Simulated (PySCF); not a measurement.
The vertical singlet excitations below were computed for one of the candidates. Computed with TDDFT CAM-B3LYP/def2-SVPD, vertical, gas phase, core orbitals frozen in the response (PySCF 2.14.0, density-fitted response routines). Geometries: GFN2-xTB, one conformer each.

| state | E (eV) | f | main configurations (H = HOMO, L = LUMO) |
| --- | --- | --- | --- |
| S1 | 6.43 | 0.0056 | H-1→L (98%) |
| S2 | 7.31 | 0.103 | H→L (83%) |
| S3 | 7.45 | 0.0000 | H-1→L+3 (68%), H-3→L (24%) |
| S4 | 7.51 | 0.0041 | H→L+1 (90%) |
| S5 | 7.64 | 0.029 | H-2→L (63%), H→L+3 (24%), H→L (9%) |
| S6 | 7.95 | 0.0037 | H-3→L (72%), H-1→L+3 (25%) |
| S7 | 8.06 | 0.026 | H-1→L+1 (92%) |
| S8 | 8.39 | 0.0000 | H-2→L+1 (86%), H→L+2 (10%) |

Orbital energies (eV): HOMO-3 -10.95, HOMO-2 -10.26, HOMO-1 -9.63, HOMO -9.34, LUMO 1.11, LUMO+1 1.29, LUMO+2 2.30.

Task: Which candidate is it?
A. `C[Si@@H](C#N)S[SiH3]`
B. `C1C=CSC1`
C. `C1=NC=NN1`

Result: C. Its S1, at 6.43 eV, is the highest among the candidates; the nearest of the others has S1 at 5.89 eV. S1 is HOMO-1→LUMO (98%). Löwdin shares by element: HOMO nitrogen 48% or more, carbon 42%; LUMO nitrogen 54%, carbon 26% or more (atoms not listed hold the other 20%). At the same level the other candidates give, for their lowest levels:
- `C[Si@@H](C#N)S[SiH3]`: 5.89 eV (f 0.014); 6.23 eV (f 0.007); 6.43 eV (f 0.002); 7.04 eV (f 0.005); 7.21 eV (f 0.010); T1 5.53 eV; HOMO -8.96, LUMO 0.15 eV
- `C1=CSCC1`: 4.83 eV (f 0.002); 5.44 eV (f 0.118); 5.50 eV (f 0.029); 6.16 eV (f 0.013); 6.40 eV (f 0.023); T1 3.68 eV; HOMO -7.06, LUMO 1.30 eV
Triplets come from the Tamm–Dancoff approximation.

Cost: 3 timed runs behind this (TDDFT CAM-B3LYP/def2-SVPD; inputs of 8 to 13 atoms) took 7.6 to 82 s of wall time each, on one thread (processor not recorded).
